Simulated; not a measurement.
Values are calculated unless marked as measured or tabulated.
Ts, configuration [Rn] 5f14 6d10 7s2 7p5 (a chosen configuration; the ground configuration is not known).

Code: a radial shooting solver on a logarithmic mesh with Libxc functionals. Model: non-relativistic Kohn-Sham, TPSS, spin-unpolarised, spherical densities, point nucleus; meta-GGA in the generalised Kohn-Sham scheme; relativity is left out, which matters for an element this heavy.

Energy parts (eV):
part                       energy
total                 -1235526.47
kinetic                1235335.55
electron-nucleus      -2924022.95
Hartree                 470619.45
exchange-correlation    -17458.51

Orbitals (lengths in bohr, moments of r in powers of bohr):
[
 {"orbital": "1s", "occ.": "2", "eigenvalue (eV)": "-165555.9", "<1/r>": "116.4"},
 {"orbital": "2s", "occ.": "2", "eigenvalue (eV)": "-30169.23", "<1/r>": "27.89"},
 {"orbital": "2p", "occ.": "6", "eigenvalue (eV)": "-29408.26", "<1/r>": "27.94"},
 {"orbital": "3s", "occ.": "2", "eigenvalue (eV)": "-8270.726", "<1/r>": "11.21"},
 {"orbital": "3p", "occ.": "6", "eigenvalue (eV)": "-7879.701", "<1/r>": "11.19"},
 {"orbital": "3d", "occ.": "10", "eigenvalue (eV)": "-7151.023", "<1/r>": "11.17"},
 {"orbital": "4s", "occ.": "2", "eigenvalue (eV)": "-2412.315", "<1/r>": "5.325"},
 {"orbital": "4p", "occ.": "6", "eigenvalue (eV)": "-2217.040", "<1/r>": "5.261"},
 {"orbital": "4d", "occ.": "10", "eigenvalue (eV)": "-1850.275", "<1/r>": "5.142"},
 {"orbital": "4f", "occ.": "14", "eigenvalue (eV)": "-1332.837", "<1/r>": "4.975"},
 {"orbital": "5s", "occ.": "2", "eigenvalue (eV)": "-633.3756", "<1/r>": "2.665"},
 {"orbital": "5p", "occ.": "6", "eigenvalue (eV)": "-545.5061", "<1/r>": "2.588"},
 {"orbital": "5d", "occ.": "10", "eigenvalue (eV)": "-384.8293", "<1/r>": "2.425"},
 {"orbital": "5f", "occ.": "14", "eigenvalue (eV)": "-175.0800", "<1/r>": "2.133"},
 {"orbital": "6s", "occ.": "2", "eigenvalue (eV)": "-123.8064", "<1/r>": "1.261"},
 {"orbital": "6p", "occ.": "6", "eigenvalue (eV)": "-92.1525", "<1/r>": "1.177"},
 {"orbital": "6d", "occ.": "10", "eigenvalue (eV)": "-39.6863", "<1/r>": "0.9850"},
 {"orbital": "7s", "occ.": "2", "eigenvalue (eV)": "-13.4329", "<1/r>": "0.5054"},
 {"orbital": "7p", "occ.": "5", "eigenvalue (eV)": "-6.4662", "<1/r>": "0.4219"}
]

The highest occupied level is 7p at -6.466 eV. Virial ratio -V/T = 2.00015.

The calculation behind this needed 0.2 s of wall time on one thread (processor not recorded).
